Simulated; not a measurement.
Reactions of CH$_{6}$BFSn, SMILES `B[CH2][SnH2][F]`.

Program: an electronic-structure code. Geometries: PBE0-D4/def2-TZVP. ΔE: electronic, gas phase. CCSD(T)/CBS adds triple-zeta CCSD(T) − MP2 to the extrapolated MP2 energy (def2 sets, frozen cores). This one scheme is used for every species. Functionals use def2-TZVPP. Elements past krypton have def2 core potentials. For Sn outer-core shells are correlated without core-valence functions, which leaves a few kJ/mol of doubt a bond. Each species was taken in one conformer, which may not be the lowest.

```csv
reaction,MP2/CBS(def2) (kJ/mol),CCSD/CBS(def2) (kJ/mol),r2SCAN-D4 (kJ/mol),PBE0-D4 (kJ/mol),CCSD(T)/CBS(def2) (kJ/mol)
`B[CH2][SnH2][F]` + `O[SiH](O)[SiH3]` → `BO[SiH](O)[SiH3]` + `[CH3][SnH2][F]`,-105,-109,-106,-104,-107
`B[CH2][SnH2][F]` + `B[SiH2]O` → `BO[SiH2]B` + `[CH3][SnH2][F]`,-109,-113,-110,-108,-111
`B[CH2][SnH2][F]` + CH₃OH → `C[O][SnH2][F]` + `BC`,-6,-10,-12,-4,-8
`B[CH2][SnH2][F]` + `O=C=NBCl` → `O=C=[N][SnH2][F]` + `BCBCl`,54,48,55,55,51
`B[CH2][SnH2][F]` + `B[NH][AlH2]` → `BC[N](B)[AlH2]` + `[F][SnH3]`,117,108,102,98,109
`B[CH2][SnH2][F]` + `FC[SiH2]S` → `F[CH2][SnH2][F]` + `BC[SiH2]S`,20,17,16,15,18
`B[CH2][SnH2][F]` + CH₃NH₂ → `C[NH][SnH2][F]` + `BC`,12,10,11,14,12
`B[CH2][SnH2][F]` + `C#CC` → `B[CH2][SnH2][CH3]` + `C#CF`,197,196,192,182,193
`B[CH2][SnH2][F]` + `CC(=O)O` → `BOC(C)=O` + `[CH3][SnH2][F]`,-76,-80,-74,-72,-78
```

Largest T1 diagnostic: 0.016, for `O=C=NBCl`.

Wall times of runs on species here (4 to 13 atoms): PBE0-D4/def2-TZVPP single point (25 runs), 0.75 to 6.5 s each on 2 to 4 threads; PBE0-D4/def2-TZVP vibrational analysis (22 runs), 20 s to 3.4 min each on 2 to 4 threads, plus one NVIDIA H100 GPU for one of the runs. They ran on various AMD EPYC, Arm Neoverse and Intel Xeon processors (where recorded). Some hosts and some GPUs were shared with other jobs. The program was a development build.
